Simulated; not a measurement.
Isolated molecules relaxed with PBE0-D4/def2-TZVP; ΔE leaves out vibrations. CBS: MP2 limit from def2 TZ/QZ plus the TZ coupled-cluster correction, frozen cores. This one scheme is used for every species. DFT in def2-TZVPP. Scalar relativity is left out up to krypton. Each species was taken in one conformer, which may not be the lowest.

Consider the formal exchange of groups at a B–Si bond: `CB(C)[SiH2]Cl` + `[ZnH2]` → `C[B](C)[ZnH]` + `[SiH3]Cl`.

```tsv
level	ΔE (kJ/mol)	difference from CCSD(T)/CBS
PBE-D4	22.6	6.3
r2SCAN-D4	23.0	6.7
PBE0-D4	24.3	8.0
ωB97X-V	22.5	6.2
ωB97M-V	19.3	3.0
PBE	17.9	1.6
r2SCAN	21.4	5.1
PBE0	19.9	3.6
HF/def2-TZVPP	19.3	3.0
MP2/def2-TZVPP	15.3	-1.0
CCSD/def2-TZVPP	18.3	2.0
HF/def2-QZVPP	18.8	2.5
MP2/def2-QZVPP	14.0	-2.3
HF/CBS(def2)	18.7	2.4
MP2/CBS(def2)	13.3	-3.0
CCSD/CBS(def2)	16.3	0.0
CCSD(T)/CBS	16.3	0
```

Largest T1 diagnostic among the species: 0.016.

The D4 term adds +7.3 kJ/mol with B3LYP and +4.3 kJ/mol with PBE0; it sums over pairs of atoms, weighted by their polarisabilities, and B3LYP, whose exchange is more repulsive, gets the larger term.

B3LYP here is the variant with VWN-RPA as its local correlation; programs differ in this.

Wall times of runs on species here (3 to 13 atoms): PBE-D4/def2-TZVPP single point (4 runs), 0.85 to 3.3 s each; CCSD(T)/def2-TZVPP single point (2 runs), 2.6 s to 4.1 min each. They ran on 2 to 4 threads of Arm Neoverse V1 or Arm Neoverse V2 (where recorded). Some hosts were shared, and the program was a development build.
